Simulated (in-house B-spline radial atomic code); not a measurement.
Orbital energies and mean radii along the 19-electron series, configuration 1s2 2s2 2p6 3s2 3p6 3d3/2(1). The effective charge is n√(-2ε), a non-relativistic measure. Computed with an all-electron radial atomic-structure program (B-spline basis): Dirac-Hartree-Fock, jj configuration that fills j = l - 1/2 first, finite nuclei.

```
  ion   Z  energy of 3p1/2 (Eh)  mean radius of 3p1/2 (bohr)  energy of 3d3/2 (Eh)  mean radius of 3d3/2 (bohr)  energy of 3p3/2 (Eh)  mean radius of 3p3/2 (bohr)  energy of 1s1/2 (Eh)  mean radius of 1s1/2 (bohr)  effective charge of 3p1/2
Rn67+  86               -325.36                      0.14391               -286.81                      0.13482               -298.26                      0.15802              -3839.54                     0.015041                     76.527
Fr68+  87                     ?                            ?                     ?                            ?                     ?                            ?                     ?                            ?                          ?
Ra69+  88                     ?                            ?                     ?                            ?                     ?                            ?                     ?                            ?                          ?
Ac70+  89               -356.31                      0.13691                -312.2                      0.12918               -324.18                      0.15161              -4163.59                      0.01433                     80.085
Th71+  90               -367.06                      0.13468               -320.91                      0.12739               -333.08                      0.14958              -4275.66                     0.014102                     81.284
Pa72+  91                     ?                            ?                     ?                            ?                     ?                            ?                     ?                            ?                          ?
 U73+  92               -389.23                      0.13034               -338.73                      0.12395               -351.27                      0.14566              -4506.62                     0.013656                     83.703
Np74+  93               -400.66                      0.12824               -347.83                      0.12228               -360.55                      0.14377              -4625.79                     0.013437                     84.923
Pu75+  94               -412.33                      0.12617               -357.07                      0.12066               -369.97                      0.14192               -4746.8                     0.013224                     86.151
Am76+  95               -424.24                      0.12414               -366.43                      0.11907               -379.52                      0.14012              -4870.48                     0.013013                     87.386
Cm77+  96               -436.41                      0.12215               -375.92                      0.11752                -389.2                      0.13835              -4996.88                     0.012805                      88.63
Bk78+  97               -448.83                       0.1202               -385.55                        0.116               -399.01                      0.13662              -5125.61                       0.0126                     89.883
```

Fill in the row of Fr68+.

energy of 3p1/2 (Eh): -335.46; mean radius of 3p1/2 (bohr): 0.14153; energy of 3d3/2 (Eh): -295.15; mean radius of 3d3/2 (bohr): 0.13289; energy of 3p3/2 (Eh): -306.77; mean radius of 3p3/2 (bohr): 0.15583; energy of 1s1/2 (Eh): -3945.47; mean radius of 1s1/2 (bohr): 0.0148; effective charge of 3p1/2: 77.707.

Fill in the row of Ra69+.

energy of 3p1/2 (Eh): -345.78; mean radius of 3p1/2 (bohr): 0.1392; energy of 3d3/2 (Eh): -303.61; mean radius of 3d3/2 (bohr): 0.13101; energy of 3p3/2 (Eh): -315.42; mean radius of 3p3/2 (bohr): 0.1537; energy of 1s1/2 (Eh): -4053.43; mean radius of 1s1/2 (bohr): 0.014563; effective charge of 3p1/2: 78.893.

Fill in the row of Pa72+.

energy of 3p1/2 (Eh): -378.03; mean radius of 3p1/2 (bohr): 0.13249; energy of 3d3/2 (Eh): -329.76; mean radius of 3d3/2 (bohr): 0.12565; energy of 3p3/2 (Eh): -342.11; mean radius of 3p3/2 (bohr): 0.1476; energy of 1s1/2 (Eh): -4390.22; mean radius of 1s1/2 (bohr): 0.013876; effective charge of 3p1/2: 82.49.

How does the screening of 3p1/2 change?

Z less the effective charge goes from 9.47 at Z = 86 to 7.12 at Z = 97; as the effective charge is taken from the energy by the non-relativistic formula, relativistic binding enters this too.

Time and hardware: 12 timed runs behind this took 0.19 to 0.32 s of wall time each (median 0.29 s), on one thread (processor not recorded).
